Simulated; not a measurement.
Program: an electronic-structure code. Geometries: PBE0-D4/def2-TZVP. ΔE: electronic, gas phase. CBS: MP2 limit from def2 TZ/QZ plus the TZ coupled-cluster correction, frozen cores. This one scheme is used for every species. Functionals use def2-TZVPP. B3LYP here is the variant with VWN-RPA as its local correlation; programs differ in this. One conformer a species, not always the lowest.

Reaction (ligand exchange at the Si–C bond): `C#C[Si](C)(C)Cl` + H₂S → `C[Si](C)(S)Cl` + `C#C`

(1) Is it downhill or uphill in electronic energy at CCSD(T)/CBS, and by how much? (An estimate is asked.)

(2) What do these levels give: PBE, B3LYP, HF/def2-TZVPP, MP2/def2-TZVPP, CCSD/def2-TZVPP, SCS-MP2/def2-QZVPP? (Best estimate.)

Largest T1 diagnostic among the species: 0.013.

## Answers

(1) Computed: Downhill: ΔE = -0.24 eV.

(2) Computed: PBE -0.25, B3LYP -0.19, HF/def2-TZVPP -0.17, MP2/def2-TZVPP -0.21, CCSD/def2-TZVPP -0.19, SCS-MP2/def2-QZVPP -0.20 eV.

Wall-clock times of runs on species here: MP2/def2-QZVPP single point (2 runs), 3.7 to 37 s each. They ran on 2 to 4 threads of AMD EPYC 7B13 or AMD EPYC 7R13, plus one NVIDIA H100 GPU for one of the runs. Shared hosts and GPUs; development build.
